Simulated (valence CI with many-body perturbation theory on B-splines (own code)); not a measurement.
# Fl⁹⁺: calculated level list

Level of theory: valence CI with perturbative core correlation (CI+MBPT): five valence electrons over a frozen Dirac-Fock core [Rn] 5f14, a basis of 7 s, 7 p, 8 d, 6 f, 4 g, 1 h functions for each j, with the one-electron correlation potential Σ1 (screened to all orders), the two-electron term Σ2, the three-electron term Σ3, Breit, model QED; selected single and double excitations, second order for the rest, scaled by the run's own slope (own B-spline code, finite nucleus).

No measured spectrum was set against this ion. As an estimate, terms of the open shell hold to 2 to 4 % of their energy, and close levels can change places. Among the levels kept, up to 1400 cm⁻¹ of a level comes from second order outside the variational space, and about a tenth of that is noise between levels of different J, which matters for small intervals. Excitations out of the core, of the other parity, are not computed and may begin above about 41.2 eV (a cautious bound); beyond it only levels of the ground parity were kept, without lifetimes. The start configuration was taken from a lighter ion of the sequence.

Levels 91 to 135 of 145, with energies above the lowest level, (6d3/2^4 6d5/2) J=5/2. "Leading %" is the weight of the configuration and term that name the level; weights of strongly mixed levels are sums over their largest components and can fall short. In the jj column 3d3/2^4 stands for four electrons in 3d with j = 3/2. Lifetimes count E1, E2, E3, M1 and M2 decay at the calculated energies, and are blank where another channel may lead or the interval is too uncertain; long ones can be off by a factor of two.

```tsv
No.	Configuration	Term	J	E (cm⁻¹)	Leading %	g	Lifetime	Leading jj
91	6d⁴7p	⁶F°	5/2	269210	23	1.091	489 ps	6d3/2^3 6d5/2 7p1/2 (88 %)
92	6d⁴7s	⁴F	7/2	269600	40	1.126	55.3 μs	6d3/2 6d5/2^3 7s (95 %)
93	6d⁴7p	²H°	9/2	270130	23	1.042	534 ps	6d3/2^3 6d5/2 7p1/2 (96 %)
94	6d⁴7s	²S	1/2	270650	65	1.910	47.6 μs	6d3/2 6d5/2^3 7s (67 %)
95	6d⁴7p	²G°	7/2	271290	18	1.074	310 ps	6d3/2^3 6d5/2 7p1/2 (93 %)
96	6d⁴7s	²G	9/2	272520	74	1.143	49.8 μs	6d3/2 6d5/2^3 7s (93 %)
97	6d⁴7p	⁴P°	3/2	273090	26	1.499	108 ps	6d3/2^3 6d5/2 7p1/2 (84 %)
98	6d⁴7s	²F	5/2	274670	56	1.003	43.5 μs	6d3/2 6d5/2^3 7s (88 %)
99	6d³7s²	⁴F	3/2	274780	45	0.731	564 ns	6d3/2^3 7s^2 (80 %)
100	6d⁴7s	²D	5/2	276340	61	1.206	46.2 μs	6d3/2 6d5/2^3 7s (77 %)
101	6d⁴7s	²F	7/2	278020	45	1.019	47.8 μs	6d3/2 6d5/2^3 7s (89 %)
102	6d⁴7p	²F°	7/2	279100	22	1.131	89.6 ps	6d3/2^3 6d5/2 7p1/2 (92 %)
103	6d⁴7s	²P	1/2	279780	62	1.121	34.0 μs	6d3/2 6d5/2^3 7s (77 %)
104	6d⁴7p	²D°	5/2	281690	18	1.285	67.2 ps	6d3/2^3 6d5/2 7p1/2 (87 %)
105	6d⁴7s	²D	3/2	282370	47	1.037	19.7 μs	6d3/2 6d5/2^3 7s (82 %)
106	6d⁴7s	⁴F	9/2	294410	41	1.222	43.3 μs	6d5/2^4 7s (91 %)
107	6d⁴7p	⁴P°	3/2	303570	18	1.336	188 ps	6d3/2^2 6d5/2^2 7p1/2 (86 %)
108	6d⁴7s	²F	7/2	304830	45	1.101	31.3 μs	6d5/2^4 7s (91 %)
109	6d⁴7p	⁶F°	5/2	305180	27	1.126	220 ps	6d3/2^2 6d5/2^2 7p1/2 (89 %)
110	6d⁴7p	⁶F°	1/2	305650	38	0.213	181 ps	6d3/2^2 6d5/2^2 7p1/2 (94 %)
111	6d⁴7p	⁴H°	7/2	307140	20	1.142	177 ps	6d3/2^2 6d5/2^2 7p1/2 (92 %)
112	6d⁴7s	²D	5/2	308310	30	1.177	2.58 μs	6d5/2^4 7s (62 %)
113	6d⁴7p	⁴I°	9/2	308870	28	1.082	217 ps	6d3/2^2 6d5/2^2 7p1/2 (96 %)
114	6d⁴7s	²D	3/2	310250	51	0.936	31.2 μs	6d5/2^4 7s (87 %)
115	6d³7s²	⁴F	5/2	311890	64	1.085	610 ns	6d3/2^2 6d5/2 7s^2 (74 %)
116	6d⁴7p	⁴I°	11/2	314670	32	1.051	232 ps	6d3/2^2 6d5/2^2 7p1/2 (98 %)
117	6d⁴7p	⁴H°	7/2	314750	28	1.090	104 ps	6d3/2^2 6d5/2^2 7p1/2 (94 %)
118	6d⁴7p	⁴D°	3/2	315610	36	0.941	183 ps	6d3/2^2 6d5/2^2 7p1/2 (90 %)
119	6d⁴7p	⁴G°	5/2	315940	22	1.138	72.9 ps	6d3/2^2 6d5/2^2 7p1/2 (86 %)
120	6d³7s²	⁴P	3/2	318690	38	1.223	306 ns	6d3/2^2 6d5/2 7s^2 (91 %)
121	6d⁴7p	²I°	13/2	319290	36	1.053	250 ps	6d3/2^2 6d5/2^2 7p1/2 (97 %)
122	6d⁴7p	²H°	9/2	319830	24	1.064	107 ps	6d3/2^2 6d5/2^2 7p1/2 (96 %)
123	6d⁴7p	⁴F°	5/2	320950	27	1.093	122 ps	6d3/2^2 6d5/2^2 7p1/2 (93 %)
124	6d⁴7p	⁴P°	1/2	322140	32	1.699	81.1 ps	6d3/2^2 6d5/2^2 7p1/2 (89 %)
125	6d³7s²	²G	7/2	322370	42	1.069	390 ns	6d3/2^2 6d5/2 7s^2 (88 %)
126	6d³7s²	²H	9/2	322760	43	1.053	392 ns	6d3/2^2 6d5/2 7s^2 (94 %)
127	6d⁴7p	⁴G°	7/2	323450	22	1.118	106 ps	6d3/2^2 6d5/2^2 7p1/2 (90 %)
128	6d³7s²	⁴P	1/2	324560	56	1.868	265 ns	6d3/2^2 6d5/2 7s^2 (92 %)
129	6d⁴7p	²H°	9/2	325230	27	1.059	94.4 ps	6d3/2^2 6d5/2^2 7p1/2 (94 %)
130	6d⁴7p	²H°	11/2	327290	42	1.112	57.7 ps	6d3/2^2 6d5/2^2 7p1/2 (96 %)
131	6d⁴7p	²D°	3/2	328440	18	1.170	71.9 ps	6d3/2^2 6d5/2^2 7p1/2 (90 %)
132	6d⁴7p	²F°	7/2	329840	33	1.092	67.2 ps	6d3/2^2 6d5/2^2 7p1/2 (94 %)
133	6d⁴7p	²D°	5/2	331810	23	1.156	51.6 ps	6d3/2^2 6d5/2^2 7p1/2 (92 %)
134	6d⁴7s	²S	1/2	335020	51	1.838		6d5/2^4 7s (82 %)
135	6d³7s²	⁴P	5/2	345270	44	1.316		6d3/2^2 6d5/2 7s^2 (84 %)
```

Where two levels of one J and parity lie close, their mixing, g and order are uncertain.

Cost: the run behind this needed 22 min of wall time on one thread of Intel Xeon at 2.3 GHz. The host was shared, so the time is rough.
